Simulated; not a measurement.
Reactions of C2H5NSi (`C[SiH]1C=N1`).

Computed with an electronic-structure code on PBE0-D4/def2-TZVP structures; ΔE is electronic, products minus reactants. CBS: MP2 limit from def2 TZ/QZ plus the TZ coupled-cluster correction, frozen cores. This one scheme is used for every species. DFT in def2-TZVPP. B3LYP here is the variant with VWN-RPA as its local correlation; programs differ in this. For Br outer-core shells are correlated without core-valence functions, which leaves a few kJ/mol of doubt a bond. Scalar relativity is left out up to krypton. Each species was taken in one conformer, which may not be the lowest.

```
                                                                 reaction  CCSD(T)/CBS(def2) (kJ/mol)
                                           `C[SiH]1C=N1` → `C1=NC[SiH2]1`                          38
                                           `C[SiH]1C=N1` → `C1=C[SiH2]N1`                         -38
`C[SiH]1C=N1` + `C=N[SiH](N)[SiH3]` → `N[SiH]1C=N1` + `C=N[SiH](C)[SiH3]`                          -2
                                           `C[SiH]1C=N1` → `[SiH3]C1=NC1`                         100
                    `C[SiH]1C=N1` + `C[SiH3]` → `C[SiH2][SiH]1C=N1` + CH₄                          -8
                               `C[SiH]1C=N1` + HBr → `Br[SiH]1C=N1` + CH₄                         -94
                                `C[SiH]1C=N1` + H₂O → `O[SiH]1C=N1` + CH₄                           ?
                             `C[SiH]1C=N1` + CH₃OH → `CO[SiH]1C=N1` + CH₄                           ?
                                           `C[SiH]1C=N1` → `CC1=N[SiH2]1`                           ?
```

Task: Fill in the missing values. (Estimate.)

Result: The calculation gave: `C[SiH]1C=N1` + H₂O → `O[SiH]1C=N1` + CH₄: -98.2 kJ/mol; `C[SiH]1C=N1` + CH₃OH → `CO[SiH]1C=N1` + CH₄: -96.2 kJ/mol; `C[SiH]1C=N1` → `CC1=N[SiH2]1`: +13.9 kJ/mol.

Largest T1 diagnostic: 0.016, for `C[SiH2][SiH]1C=N1`.

Wall times of runs on species here (2 to 14 atoms): PBE0-D4/def2-TZVPP single point (17 runs), 0.2 to 7 s each; PBE0-D4/def2-TZVP relaxation (17 runs), 0.8 to 65 s each; CCSD(T)/def2-TZVPP single point (17 runs), 0.3 s to 22 min each; PBE0-D4/def2-TZVP vibrational analysis (13 runs), 0.8 s to 3.4 min each. They ran on 2 to 4 threads of various AMD EPYC, Arm Neoverse and Intel Xeon processors (where recorded). Some hosts were shared, so the times are rough. The program was a development build.
